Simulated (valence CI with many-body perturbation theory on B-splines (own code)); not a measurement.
## Forbidden lines of Ts⁷⁵⁺

Computed by configuration interaction combined with many-body perturbation theory (CI+MBPT): six valence electrons over a frozen Dirac-Fock core [Kr], a basis of 7 s, 7 p, 8 d, 6 f, 4 g, 1 h functions for each j, with the one-electron correlation potential Σ1 (screened to all orders), the two-electron term Σ2, the three-electron term Σ3, Breit, model QED; selected single and double excitations, second order for the rest, scaled by the run's own slope (own B-spline code, finite nucleus).

No measured spectrum was set against this ion. As an estimate, large intervals hold to a few tenths of a per cent, small ones and those within an open d or f shell to about a per cent. Among the levels kept, up to 480 cm⁻¹ of a level comes from second order outside the variational space, and about a tenth of that is noise between levels of different J, which matters for small intervals. The list stops below the first excitations out of the core. Only levels of the ground parity were solved; by the run's estimate the other parity begins above the list, which can be wrong where configurations are misplaced. The start configuration was taken from a lighter ion of the sequence.

Lines 1 to 26 of 26 in falling wavelength, among levels below 2215600 cm⁻¹, chosen from the decays that carry over 1 % of a level's rate. Wavelengths and rates use the calculated energies. Electric multipoles are in the length gauge with retardation, E1 and E2 with the static RPA response of the core. M1 uses the relativistic operator with retardation. S is in atomic units (e²a₀⁴ for E2 and M2, e²a₀⁶ for E3), for M1 in squared Bohr magnetons. Weak lines are less certain than strong ones. Lines between different terms over intervals too small for the method are left out, as are lines whose strength nearly cancels. The highest levels of a list are the least certain.

Levels are named by their leading jj configuration (3d3/2^4 stands for four electrons in 3d with j = 3/2), which in mixed levels can hold well under half, so a name can repeat and another be missing. Letters in brackets count levels of one name in rising energy.

```csv
λ vac (Å),Upper,Lower,Type,A (s⁻¹),S (a.u.)
2063,(4d3/2^4 4d5/2^2) J=2,(4d3/2^4 4d5/2^2) J=4,E2,2.00e-02,3.33e-03
856.9,(4d3/2^3 4d5/2^3) J=0,(4d3/2^3 4d5/2^3) J=1 [a],M1,1.85e+04,4.33e-01
807.4,(4d3/2^4 4d5/2^2) J=0,(4d3/2^4 4d5/2^2) J=2,E2,8.60e+00,2.63e-03
72.76,(4d3/2^3 4d5/2^3) J=1 [a],(4d3/2^4 4d5/2^2) J=0,M1,1.44e+07,6.18e-01
68.12,(4d3/2^3 4d5/2^3) J=3 [a],(4d3/2^4 4d5/2^2) J=2,M1,2.34e+07,1.92e+00
66.75,(4d3/2^3 4d5/2^3) J=1 [a],(4d3/2^4 4d5/2^2) J=2,M1,8.45e+07,2.79e+00
65.94,(4d3/2^3 4d5/2^3) J=3 [a],(4d3/2^4 4d5/2^2) J=4,M1,6.03e+07,4.49e+00
65.92,(4d3/2^3 4d5/2^3) J=4 [a],(4d3/2^4 4d5/2^2) J=4,M1,7.20e+07,6.88e+00
65.26,(4d3/2^3 4d5/2^3) J=1 [b],(4d3/2^4 4d5/2^2) J=0,M1,3.38e+07,1.05e+00
64.77,(4d3/2^3 4d5/2^3) J=2 [b],(4d3/2^4 4d5/2^2) J=0,E2,8.46e+04,4.30e-04
64.08,(4d3/2^3 4d5/2^3) J=2 [a],(4d3/2^4 4d5/2^2) J=2,M1,4.40e+07,2.15e+00
63.85,(4d3/2^3 4d5/2^3) J=5,(4d3/2^4 4d5/2^2) J=4,M1,1.55e+07,1.65e+00
63.85,(4d3/2^3 4d5/2^3) J=5,(4d3/2^4 4d5/2^2) J=4,E2,1.71e+05,1.79e-03
63.75,(4d3/2^3 4d5/2^3) J=6,(4d3/2^4 4d5/2^2) J=4,E2,2.49e+04,3.04e-04
63.65,(4d3/2^3 4d5/2^3) J=3 [b],(4d3/2^4 4d5/2^2) J=2,M1,7.18e+06,4.80e-01
61.92,(4d3/2^3 4d5/2^3) J=0,(4d3/2^4 4d5/2^2) J=2,E2,6.04e+05,4.91e-04
61.74,(4d3/2^3 4d5/2^3) J=3 [b],(4d3/2^4 4d5/2^2) J=4,M1,1.66e+07,1.01e+00
61.74,(4d3/2^3 4d5/2^3) J=3 [b],(4d3/2^4 4d5/2^2) J=4,E2,2.50e+05,1.40e-03
60.38,(4d3/2^3 4d5/2^3) J=1 [b],(4d3/2^4 4d5/2^2) J=2,M1,1.75e+06,4.30e-02
60.31,(4d3/2^3 4d5/2^3) J=4 [b],(4d3/2^4 4d5/2^2) J=2,E2,3.02e+04,1.94e-04
60.14,(4d3/2^3 4d5/2^3) J=3 [c],(4d3/2^4 4d5/2^2) J=2,M1,8.53e+06,4.82e-01
59.96,(4d3/2^3 4d5/2^3) J=2 [b],(4d3/2^4 4d5/2^2) J=2,M1,4.43e+06,1.77e-01
58.60,(4d3/2^3 4d5/2^3) J=4 [b],(4d3/2^4 4d5/2^2) J=4,M1,7.64e+05,5.13e-02
58.60,(4d3/2^3 4d5/2^3) J=4 [b],(4d3/2^4 4d5/2^2) J=4,E2,1.26e+05,6.97e-04
58.44,(4d3/2^3 4d5/2^3) J=3 [c],(4d3/2^4 4d5/2^2) J=4,M1,6.41e+06,3.32e-01
58.26,(4d3/2^3 4d5/2^3) J=2 [b],(4d3/2^4 4d5/2^2) J=4,E2,2.65e+05,7.95e-04
```

The calculation behind this took 14 min on one thread of Intel Xeon at 2.3 GHz. The host was shared with other jobs, which can slow a run.
